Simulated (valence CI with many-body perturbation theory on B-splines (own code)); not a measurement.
# Md LXXXVIII: what the settings do

Calculated by relativistic CI+MBPT: four valence electrons over a frozen Dirac-Fock core [Ne], radial functions for each j: 6 s, 6 p, 5 d, 3 f, 1 g, with the one-electron correlation potential Σ1, the two-electron term Σ2, the three-electron term Σ3, Breit, model QED; selected CI, second order for the rest, scaled by the run's own slope (own B-spline code, finite nucleus).

No measured spectrum was set against this ion. As an estimate, large intervals hold to a few tenths of a per cent, small ones and those within an open d or f shell to about a per cent.

The reference run has the lowest level (3s^2 3p1/2^2) J=0 and an ionisation energy of 14565.7 eV. Its largest variational space holds 9971 state functions.

Levels are named by their leading jj configuration (3d3/2^4 stands for four electrons in 3d with j = 3/2), which in mixed levels can hold well under half, so a name can repeat and another be missing.

Changed runs:
A. three-electron term on → off
B. size limit of the variational space 10000 → 3000; second order for the rest on → off
C. size limit of the variational space 10000 → 6000
D. cutoff of virtual states (hartree) 20402 → 1380.17 (bad on purpose)

Excitation energies of the reference run in cm⁻¹, and shifts in cm⁻¹:

| Level | Reference | A | B | C | D |
| --- | --- | --- | --- | --- | --- |
| (3s^2 3p1/2 3p3/2) J=1 | 13539300 | +14 | +91 | +0.2 | -1803 |
| (3s^2 3p1/2 3p3/2) J=2 | 13638500 | +187 | +437 | 0 | -1812 |
| (3s 3p1/2^2 3p3/2) J=2 | 15864700 | -586 | +640 | -0.4 | -949 |
| (3s 3p1/2^2 3p3/2) J=1 | 16121700 | -6.2 | +366 | +0.2 | -1475 |
| (3s^2 3p1/2 3d3/2) J=2 | 16176100 | +979 | +758 | -0.7 | -2943 |
| (3s^2 3p1/2 3d3/2) J=1 | 16818300 | +1760 | +408 | +0.3 | -2391 |
| (3s 3p1/2^2 3d3/2) J=1 | 18562000 | +722 | +90 | 0 | -2067 |
| (3s 3p1/2^2 3d3/2) J=2 | 18657900 | +1005 | +507 | -0.6 | -2082 |
| (3s^2 3p1/2 3d5/2) J=2 | 19165400 | +1696 | +742 | -0.9 | -3514 |
| (3s^2 3p1/2 3d5/2) J=3 | 19197200 | +1839 | +451 | 0 | -3525 |
| (3s 3p1/2^2 3d5/2) J=3 | 21497500 | +1352 | +167 | +0.3 | -2600 |
| (3s 3p1/2^2 3d5/2) J=2 | 21676200 | +1891 | +661 | -0.7 | -2613 |
| Ionisation energy (eV) | 14565.7 | +0.35 | 0 | 0 | -0.6 |

Time and hardware: 5 timed runs behind this took 6.9 to 10 s of wall time each (median 9 s), on one thread of Intel Xeon 6975P-C (Granite Rapids). The hosts were shared with other jobs, which can slow a run.
